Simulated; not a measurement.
Excited configurations of neutral einsteinium: one electron is placed in a higher orbital outside [Rn] 5f11 7s1. The ground configuration is [Rn] 5f11 7s2. Method: scalar-relativistic Kohn-Sham, LDA (Slater exchange, Perdew-Wang correlation), spin-unpolarised, spherical densities, finite nucleus; Fermi nuclear charge, rms radius 5.85 fm (estimated from 0.836 A^(1/3) + 0.57 fm); computed with a radial shooting solver on a logarithmic mesh with Libxc functionals. Excitation = E - E(ground); binding = E(ion) - E, where the ion is the core of charge +1; n* = 1/sqrt(2 binding) in atomic units, and the quantum defect is n - n*.

outer orbital  excitation (eV)  binding (eV)     n*  quantum defect  eigenvalue (eV)  <r> (bohr)
6d                       3.388         3.526  1.964           4.036           -0.897       4.103
6f                       5.990         0.924  3.836           2.164           -0.434       17.03
7p                       3.445         3.469  1.980           5.020           -1.737       5.809
7d                       5.472         1.442  3.072           3.928           -0.719       12.03
7f                       6.269         0.645  4.592           2.408           -0.371       28.71

The Delta-SCF ionisation energy is 6.914 eV (NIST Atomic Spectra Database: 6.368 eV, measured). Self-interaction in the functional shifts the binding energies and quantum defects, so they are the method's values and not measured ones. Spin polarisation and multiplet splitting are left out, so open shells lie too high by an amount that depends on their filling. Spin-orbit splitting is averaged out at the scalar-relativistic level.

Beside tabulated values, note that spin-unpolarised runs miss the spin-polarisation part of the exchange energy of open shells, and scalar-relativistic runs lack spin-orbit coupling.

Time and hardware: 7 timed runs behind this took 0.24 to 0.28 s of wall time each (median 0.25 s), on one thread (processor not recorded).
